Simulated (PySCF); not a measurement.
BH3, SMILES B. Heavy atoms are numbered as in [BH3:1]. Hydrogens are named by the atom that carries them.

Geometry optimised at PBE0-D3(BJ)/def2-TZVPD. The isomer is the one that the SMILES or the coordinates give; other isomers of the formula were not compared.

Level of theory: CAM-B3LYP/def2-TZVPD run with PySCF.

Atomic charges (e), one atom of each kind:

```json
[
 {"atom": "B1 (BH3)", "meta-Löwdin": "…", "IAO": "-0.04"},
 {"atom": "H on B1", "meta-Löwdin": "…", "IAO": "0.01"}
]
```

Task: Complete the blanks. (An estimate is asked for; the answer gives what the named calculation found.)

Result: 
- B1 (BH3), meta-Löwdin: -0.05
- H on B1, meta-Löwdin: 0.02
